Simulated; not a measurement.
Reactions of C$_{2}$H$_{4}$BF, SMILES `FB1CC1`.

Program: an electronic-structure code. Geometries: PBE0-D4/def2-TZVP. ΔE: electronic, gas phase. CCSD(T)/CBS is the MP2 limit (def2-TZVPP, def2-QZVPP) plus CCSD(T) − MP2 in def2-TZVPP, frozen cores. This one scheme is used for every species. For As, Br, Ga outer-core shells are correlated without core-valence functions, which leaves a few kJ/mol of doubt a bond. Scalar relativity is left out up to krypton. One conformer a species, not always the lowest.

```tsv
reaction	CCSD/CBS(def2) (kcal/mol)	MP2/CBS(def2) (kcal/mol)	CCSD(T)/CBS(def2) (kcal/mol)
`FB1CC1` + `CC[AsH]C` → `C[AsH]B1CC1` + `CCF`	33.0	34.4	32.9
`FB1CC1` + `C[SiH](F)B[SiH3]` → `[SiH3]BB1CC1` + `C[SiH](F)F`	-23.8	-26.2	-24.5
`FB1CC1` + `[CH3][GaH][CH2]F` → `[CH3][GaH][B]1CC1` + `FCF`	31.4	32.5	31.2
`FB1CC1` + `CC` → `CCB1CC1` + H–F	28.6	26.9	28.0
`FB1CC1` + `BO[SiH2]Br` → `BrB1CC1` + `BO[SiH2]F`	-2.7	-3.6	-2.9
```

Largest T1 diagnostic: 0.016, for `[SiH3]BB1CC1`.

Wall-clock times of runs on species here: PBE0-D4/def2-TZVP vibrational analysis (12 runs), 1.2 s to 4 min each. They ran on 2 to 4 threads of various AMD EPYC, Arm Neoverse and Intel Xeon processors (where recorded). Some shared hosts; development build.
